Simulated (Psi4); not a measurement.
Input for Psi4:
```
memory 2 GB

molecule mol {
0 2
  C     1.151031   -0.077040   -0.133525
  N     0.387395   -1.129053   -0.114685
  N    -0.840805   -0.586186    0.056918
  C    -0.721066    0.756893    0.128450
  N     0.542278    1.094981    0.008618
  H    -1.662180   -1.171012    0.111750
  H    -1.539677    1.433696    0.262740
}

set basis 3-21g
set reference uks

energy('svwn')
print_variables()
```

Problem. What does this run give for the total energy, dipole moment, <S^2>, number of basis functions, nuclear repulsion energy?

Solution. 
- total energy = -238.883336 Ha
- dipole moment = 4.17 D
- <S^2> = 0.753
- number of basis functions = 49
- nuclear repulsion energy = 157.9367 Eh

These values belong to the state on which the SCF converged, which isn't shown to be the lowest.
